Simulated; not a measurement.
HfCp*Cl3 (C₁₀H₁₅Cl₃Hf), relaxed as a singlet with RKS PBE-D4/def2-SVP, starting from the GFN2-xTB geometry. Force threshold 0.03 eV/Å.

In the def2 sets Hf takes a core potential; there is no spin–orbit coupling. The relaxation made no stability test and no search for a lower SCF solution.

Start:

```xyz
29

Hf   -1.2633   -1.1253    0.1624
C     0.6903    0.3049    2.6368
C     0.4069    0.2237    1.1657
C     1.0515   -0.6496    0.2369
C     2.0518   -1.7056    0.6135
C     0.5963   -0.3092   -1.0722
C     1.0658   -0.8747   -2.3812
C    -0.3436    0.7600   -0.9492
C    -1.0047    1.4409   -2.1130
C    -0.4620    1.0888    0.4348
C    -1.2974    2.1752    1.0496
H     1.5127    0.9987    2.8237
H     0.9713   -0.6685    3.0343
H    -0.1822    0.6595    3.1826
H     2.3317   -2.3039   -0.2500
H     1.6345   -2.3731    1.3715
H     2.9548   -1.2504    1.0217
H     0.2204   -1.1089   -3.0292
H     1.6971   -0.1506   -2.8995
H     1.6399   -1.7856   -2.2337
H    -1.4198    0.7067   -2.8051
H    -0.2800    2.0467   -2.6598
H    -1.8123    2.0890   -1.7819
H    -1.9431    2.6387    0.3080
H    -0.6598    2.9486    1.4802
H    -1.9273    1.7733    1.8462
Cl   -1.1721   -3.0572   -1.0286
Cl   -3.3711   -0.4695   -0.3712
Cl   -1.6862   -2.0226    2.2066
```

Task: Estimate the energy that the relaxation releases and the steps that it takes.

Result: 18.5 kcal/mol, in 14 steps; 2 min on 4 threads of Arm Neoverse V1 on a shared host. The force fell under the threshold at step 11, but the optimiser went on. No frequencies were taken in this run, so the end may be a saddle point.

Task: Does the start keep its bonding?

Result: By distances, no bond broke or formed. The bond that changes most is Hf1–C3, from 2.37 to 2.51 Å (atoms count from 1).

Task: Predict the relaxed structure.

Result: 
Cartesian coordinates in Å:
```
Hf -1.385 -1.234 0.165
C 0.675 0.291 2.655
C 0.391 0.209 1.185
C 1.042 -0.665 0.248
C 2.050 -1.725 0.587
C 0.594 -0.317 -1.074
C 1.113 -0.889 -2.359
C -0.351 0.760 -0.951
C -1.010 1.486 -2.087
C -0.478 1.083 0.444
C -1.316 2.187 1.020
H 1.509 1.001 2.843
H 0.967 -0.690 3.076
H -0.202 0.646 3.229
H 2.044 -2.548 -0.153
H 1.859 -2.168 1.585
H 3.078 -1.302 0.607
H 0.361 -0.837 -3.170
H 2.007 -0.321 -2.698
H 1.408 -1.950 -2.251
H -1.146 0.834 -2.972
H -0.387 2.350 -2.407
H -2.006 1.876 -1.803
H -2.238 2.354 0.429
H -0.748 3.142 1.035
H -1.621 1.971 2.063
Cl -1.067 -3.169 -1.182
Cl -3.496 -0.317 -0.446
Cl -1.649 -2.058 2.381
```
Bond lengths: 10 × C–C 1.44 to 1.50 Å; 5 × C–Hf 2.49 to 2.51 Å; 3 × Cl–Hf 2.38 Å; 15 × C–H 1.11 Å.
